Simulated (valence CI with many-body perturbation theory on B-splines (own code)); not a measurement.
**Level structure of Db LV**

Computed by valence CI with perturbative core correlation (CI+MBPT): five valence electrons over a frozen Dirac-Fock core [Kr] 4d10, radial functions for each j: 7 s, 7 p, 7 d, 7 f, 4 g, 2 h, with the one-electron correlation potential Σ1, the two-electron term Σ2, the three-electron term Σ3, Breit, model QED; selected CI, second order for the rest, scaled by the run's own slope (own B-spline code, finite nucleus).

The last digits are not significant, and no measured levels were compared; by estimate large intervals hold to a few tenths of a per cent, small ones and those within an open d or f shell to about a per cent. Among the levels kept, up to 920 cm⁻¹ of a level comes from second order outside the variational space, and about a tenth of that is noise between levels of different J, which matters for small intervals. Only levels of the ground parity were solved; by the run's estimate the other parity begins above the list, which can be wrong where configurations are misplaced. The start configuration was taken from a lighter ion of the sequence.

Levels 181 to 193 of 193, with energies above the lowest level, (4f5/2^5) J=5/2. "Leading %" is the weight of the configuration and term that name the level; weights of strongly mixed levels are sums over their largest components and can fall short. In the jj column 3d3/2^4 stands for four electrons in 3d with j = 3/2. Lifetimes count E1, E2, E3, M1 and M2 decay at the calculated energies, and are blank where another channel may lead or the interval is too uncertain; long ones can be off by a factor of two.

| No. | Configuration | Term | J | E (cm⁻¹) | Leading % | Lifetime | Second component | Leading jj |
| --- | --- | --- | --- | --- | --- | --- | --- | --- |
| 181 | 4f⁵ | ⁴F° | 3/2 | 1160600 | 28 | 1.43 μs | 25 % 4f⁵ ²D° | 4f5/2 4f7/2^4 (94 %) |
| 182 | 4f⁵ | ²F° | 5/2 | 1168700 | 26 | 1.29 μs | 24 % 4f⁵ ⁴F° | 4f5/2 4f7/2^4 (93 %) |
| 183 | 4f⁵ | ²G° | 9/2 | 1174700 | 47 | 1.76 μs | 25 % 4f⁵ ²H° | 4f5/2 4f7/2^4 (90 %) |
| 184 | 4f⁵ | ²F° | 7/2 | 1183900 | 38 | 1.96 μs | 34 % 4f⁵ ²G° | 4f5/2 4f7/2^4 (85 %) |
| 185 | 4f⁵ | ²D° | 5/2 | 1188900 | 62 | 2.09 μs | 23 % 4f⁵ ²F° | 4f5/2 4f7/2^4 (44 %) |
| 186 | 4f⁵ | ²K° | 13/2 | 1192500 | 45 | 2.04 μs | 36 % 4f⁵ ²I° | 4f5/2 4f7/2^4 (95 %) |
| 187 | 4f⁵ | ²H° | 11/2 | 1202100 | 59 | 1.91 μs | 17 % 4f⁵ ²I° | 4f5/2 4f7/2^4 (79 %) |
| 188 | 4f⁵ | ⁴I° | 15/2 | 1226200 | 38 | 1.01 μs | 31 % 4f⁵ ²K° | 4f7/2^5 (93 %) |
| 189 | 4f⁵ | ²H° | 9/2 | 1236300 | 38 | 1.62 μs | 38 % 4f⁵ ²G° | 4f5/2 4f7/2^4 (73 %) |
| 190 | 4f⁵ | ²P° | 1/2 | 1240500 | 84 | 1.80 μs | 15 % 4f⁵ ⁴D° | 4f5/2 4f7/2^4 (92 %) |
| 191 | 4f⁵ | ²D° | 3/2 | 1240900 | 43 | 1.50 μs | 36 % 4f⁵ ²P° | 4f5/2 4f7/2^4 (49 %) |
| 192 | 4f⁵ | ²F° | 7/2 | 1255000 | 58 | 1.84 μs | 28 % 4f⁵ ²G° | 4f5/2 4f7/2^4 (75 %) |
| 193 | 4f⁵ | ²G° | 9/2 | 1274400 | 35 | 1.08 μs | 30 % 4f⁵ ²H° | 4f7/2^5 (74 %) |

Cost: the calculation behind this took 5.9 min (wall time) on one thread of Intel Xeon at 2.3 GHz. The host was shared with other jobs, which can slow a run.
